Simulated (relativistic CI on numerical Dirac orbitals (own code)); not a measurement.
**Cm13+: computed level list**

Computed by Dirac-Coulomb-Breit CI, KLI orbitals optimised for each configuration, model QED (radiative potential, 1s self-energy scaled to tabulated hydrogen-like ionisation energies), unscaled Slater integrals (own radial code, finite nucleus).

CI space (outside the closed core [Xe] 4f14 5d10): 5f.6s2.6p2, 6s2.6p3, 5f2.6s2.6p, 5f.6s.6p3, 5f.6s2.6p.6d, 5f3.6s.6p, 6s.6p4, 5f2.6s.6p2, 5f2.6s2.6d, 6s2.6p2.6d, 5f.6s.6p2.6d, 5f2.6s2.7s, 5f3.6s2, 5f4.6s, 5f.6p4, 6p5, 6p4.6d. Double excitations out of closed p, d and f shells are left out; levels of such configurations are missing from the list, as are those of other unlisted configurations, and high levels can miss mixing partners.

| No. | Configuration | Term | J | E (eV) | % | Next component (%) | Lifetime (s) | jj configuration (%) |
| --- | --- | --- | --- | --- | --- | --- | --- | --- |
| 1 | 5f.6s2.6p2 | 2F° | 5/2 | 0.0000 | 36 | 33 4G° |  | 5f5/2 6p1/2^2 (97) |
| 2 | 5f.6s2.6p2 | 2F° | 7/2 | 2.3684 | 31 | 18 4D° | 1.13e-02 | 5f7/2 6p1/2^2 (96) |
| 3 | 5f2.6s2.6p | 4I° | 9/2 | 9.0847 | 58 | 32 2H° | 1.81e-01 | 5f5/2^2 6p1/2 (98) |
| 4 | 5f2.6s2.6p | 2D° | 3/2 | 10.6712 | 22 | 20 6s2.6p3 2P° | 1.18e-02 | 5f5/2^2 6p1/2 (49) |
| 5 | 5f2.6s2.6p | 4G° | 5/2 | 10.7739 | 63 | 27 2F° | 8.30e-03 | 5f5/2^2 6p1/2 (86) |
| 6 | 5f2.6s2.6p | 4H° | 7/2 | 10.8126 | 41 | 37 2G° | 3.86e-03 | 5f5/2^2 6p1/2 (90) |
| 7 | 5f2.6s2.6p | 4I° | 11/2 | 11.5484 | 54 | 17 4H° | 5.51e-03 | 5f5/2 5f7/2 6p1/2 (99) |
| 8 | 5f2.6s2.6p | 4H° | 9/2 | 11.6500 | 27 | 26 2G° | 2.43e-02 | 5f5/2 5f7/2 6p1/2 (98) |
| 9 | 5f2.6s2.6p | 4F° | 3/2 | 11.8194 | 24 | 24 2D° | 4.21e-03 | 6p3/2 (41) |
| 10 | 5f2.6s2.6p | 4G° | 7/2 | 11.9205 | 39 | 24 2G° | 2.50e-03 | 5f5/2 5f7/2 6p1/2 (96) |
| 11 | 5f2.6s2.6p | 4F° | 5/2 | 12.3084 | 33 | 28 2D° | 4.48e-03 | 5f5/2 5f7/2 6p1/2 (93) |
| 12 | 5f2.6s2.6p | 4G° | 9/2 | 12.7352 | 26 | 25 2G° | 6.53e-03 | 5f5/2 5f7/2 6p1/2 (94) |
| 13 | 5f2.6s2.6p | 4G° | 11/2 | 13.3101 | 53 | 27 2H° | 1.43e-02 | 5f7/2^2 6p1/2 (67) |
| 14 | 5f2.6s2.6p | 2I° | 13/2 | 13.4240 | 37 | 26 4H° | 1.39e-02 | 5f5/2 5f7/2 6p1/2 (55) |
| 15 | 5f2.6s2.6p | 2F° | 7/2 | 13.4287 | 37 | 20 4G° | 2.77e-03 | 5f5/2 5f7/2 6p1/2 (91) |
| 16 | 5f2.6s2.6p | 2D° | 3/2 | 14.2820 | 26 | 21 2P° | 1.95e-03 | 5f5/2 5f7/2 6p1/2 (68) |
| 17 | 5f2.6s2.6p | 4D° | 1/2 | 14.3521 | 51 | 25 2P° | 3.51e-03 | 5f5/2^2 6p1/2 (82) |
| 18 | 5f2.6s2.6p | 4D° | 7/2 | 14.4313 | 37 | 31 2F° | 1.48e-03 | 5f7/2^2 6p1/2 (97) |
| 19 | 5f2.6s2.6p | 2F° | 5/2 | 14.6705 | 36 | 23 2D° | 1.08e-03 | 5f5/2 5f7/2 6p1/2 (82) |
| 20 | 5f2.6s2.6p | 4P° | 1/2 | 14.7466 | 43 | 29 4D° | 1.39e-01 | 5f5/2 5f7/2 6p1/2 (99) |
| 21 | 5f2.6s2.6p | 2H° | 9/2 | 14.8522 | 32 | 31 2G° | 2.73e-03 | 5f7/2^2 6p1/2 (96) |
| 22 | 5f2.6s2.6p | 4D° | 3/2 | 15.5972 | 48 | 21 2P° | 2.16e-03 | 5f5/2 5f7/2 6p1/2 (83) |
| 23 | 5f2.6s2.6p | 2H° | 11/2 | 15.6873 | 48 | 44 2I° | 5.44e-03 | 5f5/2 5f7/2 6p1/2 (64) |
| 24 | 5f2.6s2.6p | 2K° | 13/2 | 15.7020 | 52 | 33 2I° | 5.09e-03 | 5f7/2^2 6p1/2 (54) |
| 25 | 5f2.6s2.6p | 2P° | 3/2 | 16.5998 | 28 | 25 4S° | 2.27e-03 | 5f7/2^2 6p1/2 (86) |
| 26 | 5f2.6s2.6p | 2D° | 5/2 | 16.6963 | 31 | 27 2F° | 2.59e-03 | 5f7/2^2 6p1/2 (86) |
| 27 | 5f.6s2.6p2 | 4G° | 5/2 | 18.3825 | 43 | 32 2D° | 2.53e-05 | 5f5/2 6p1/2 6p3/2 (95) |
| 28 | 5f.6s2.6p2 | 4G° | 7/2 | 18.7534 | 47 | 43 2G° | 4.24e-05 | 5f5/2 6p1/2 6p3/2 (91) |
| 29 | 5f.6s2.6p2 | 4F° | 3/2 | 19.4058 | 60 | 20 4D° | 2.37e-05 | 5f5/2 6p1/2 6p3/2 (96) |
| 30 | 5f.6s2.6p2 | 4D° | 7/2 | 20.1916 | 38 | 25 2G° | 3.26e-05 | 5f7/2 6p1/2 6p3/2 (49) |

Energies count from the lowest computed level; ° marks odd parity; lifetimes are radiative, by E1, M1, E2, M2, E3 decay to levels of this space only. Filled j subshells are mostly left out of the jj labels.

The mean weight of the leading LS term, summed over parents, in these 30 levels is 40 %, and that of the leading jj configuration (from the same eigenvectors) 83 %, so jj coupling describes them better and the LS labels are nominal.

At this charge transitions that keep the count of f electrons are usually good to a few per cent. Terms inside the open d or f shell come out 10 to 20 % too wide with unscaled integrals. Levels and lines within the n = 5 or 6 shells can be off by up to 10 % or somewhat more, and those that change n by about 2 %, since core polarisation is missing. Levels that differ in their count of f electrons can be misplaced by several ten thousand cm⁻¹, since the correlation energy of f electrons is missing or only estimated; rates across such gaps can be off by orders of magnitude.

LS names give the leading component of a level, which can be under half, so a name can repeat, a term be missing and a line seem to break the LS rules.

Timing: the run behind this took 4.5 s of wall time on one thread of Intel Xeon Platinum 8488C (Sapphire Rapids). The host was shared with other jobs, which can slow a run.
